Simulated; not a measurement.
Cr III, configuration [Ne] 3s2 3p5 3d5 (not the ground configuration).

Method: scalar-relativistic Kohn-Sham, SOGGA, spin-polarised, spherical densities, point nucleus; open shells are filled with parallel spins first; computed with a radial shooting solver on a logarithmic mesh with Libxc functionals.

Energy parts (hartree):
total: -1047.18164
kinetic: 1057.83646
electron-nucleus: -2483.17345
Hartree: 425.22073
exchange-correlation: -47.06537

Orbitals (lengths in bohr, moments of r in powers of bohr; r(max) is where P^2 peaks; r(90%) holds 90 % of the orbital's charge):
orbital  occ.  eigenvalue (hartree)  r(90%)   <1/r>   r(max)
1s up       1             -216.7915   0.114   23.86  0.04164
1s down     1             -216.7765   0.114   23.87  0.04164
2s up       1             -25.34433   0.456   5.045   0.2437
2s down     1             -25.25536   0.454   5.056   0.2434
2p up       3             -21.45089   0.427   4.949   0.1977
2p down     3             -21.37444   0.426   4.959   0.1975
3s up       1              -3.60615    1.34   1.578   0.7753
3s down     1              -3.35236    1.35   1.567   0.7766
3p up       3              -2.55311    1.46   1.445   0.7945
3p down     2              -2.30492    1.48   1.431   0.7970
3d up       5              -0.93757    2.00   1.114   0.8102
3d down     0              -0.71499    2.20   1.061   0.8268
4s up       0              -0.70963    3.85  0.5022    2.298
4p up       0              -0.50994    4.57  0.4203    2.712

The highest occupied level is 3d up at -25.512 eV. Summed over all electrons, <r^2> = 16.77 bohr^2, which gives a Langevin (diamagnetic) susceptibility term of -13.3 x 10^-6 cm^3/mol.

Run on one thread of a shared host, so times are rough (Arm Neoverse N1): 0.22 s of CPU time, 0.22 s wall, 14 iterations on 2486 mesh points.
